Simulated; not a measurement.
Reactions of C$_{2}$H$_{6}$ClIn, SMILES `C[CH2][InH][Cl]`.

Computed with an electronic-structure code on PBE0-D4/def2-TZVP structures; ΔE is electronic, products minus reactants. CBS: MP2 limit from def2 TZ/QZ plus the TZ coupled-cluster correction, frozen cores. This one scheme is used for every species, atoms too. Functionals use def2-TZVPP. B3LYP here is the variant with VWN-RPA as its local correlation; programs differ in this. No spin–orbit coupling; open shells (•) take unrestricted orbitals. def2 core potentials past Kr. Bonds to Ge, I, In are less sure, by a few kJ/mol each and by 10 to 20 or more in all where they break to atoms, as the def2 sets lack core-valence functions. Scalar relativity is left out up to krypton. Each species was taken in one conformer, which may not be the lowest.

```
                                                           reaction  CCSD/CBS(def2) (eV)  PBE-D4 (eV)  B3LYP-D4 (eV)  CCSD(T)/CBS(def2) (eV)
`C[CH2][InH][Cl]` + `S[S][GeH3]` → `CS[S][GeH3]` + `[CH3][InH][Cl]`                -0.15        -0.20          -0.19                   -0.17
                         `C[CH2][InH][Cl]` → H• + `C[CH2][In][Cl]`•                 3.09         2.78           2.86                    3.10
                           `C[CH2][InH][Cl]` → `[Cl][InH2]` + `C=C`                 1.32         1.39           1.23                    1.35
                 `C[CH2][InH][Cl]` + NH₃ → `C[CH2][InH][NH2]` + HCl                 1.25         1.24           1.29                    1.23
                 `C[CH2][InH][Cl]` + CH₃NH₂ → `CCNC` + `[Cl][InH2]`                 0.43         0.38           0.36                    0.45
              `C[CH2][InH][Cl]` + `C=C` → `C=C[CH2][InH][Cl]` + CH₄                -0.30        -0.38          -0.36                   -0.32
                   `C[CH2][InH][Cl]` + H–F → `C[CH2][InH][F]` + HCl                 0.60         0.52           0.53                    0.60
                     `C[CH2][InH][Cl]` + HI → `[Cl][InH][I]` + `CC`                -1.77        -1.67          -1.74                   -1.74
           `C[CH2][InH][Cl]` → `[CH2]` (triplet) + `[CH3][InH][Cl]`                 4.28         4.46           4.31                    4.40
            `C[CH2][InH][Cl]` + `CCNC` → `CC[N](C)[InH][Cl]` + `CC`                -0.38        -0.34          -0.37                   -0.41
```

Largest T1 diagnostic: 0.016, for `C[CH2][In][Cl]`•.

Wall-clock times of runs on species here (2 to 15 atoms): PBE-D4/def2-TZVPP single point (21 runs), 0.2 to 14 s each on 2 to 4 threads, plus one NVIDIA H100 GPU for one of the runs; B3LYP-D4/def2-TZVPP single point (21 runs), 0.25 to 17 s each on 2 to 4 threads, plus one NVIDIA H100 GPU for one of the runs; PBE0-D4/def2-TZVP relaxation (21 runs), 0.65 s to 2.8 min each on 2 to 4 threads, plus one NVIDIA H100 GPU for 2 of the runs; PBE0-D4/def2-TZVP vibrational analysis (19 runs), 1.2 s to 4 min each on 2 to 4 threads. They ran on various AMD EPYC, Arm Neoverse and Intel Xeon processors (where recorded). Some hosts and some GPUs were shared, and the program was a development build.
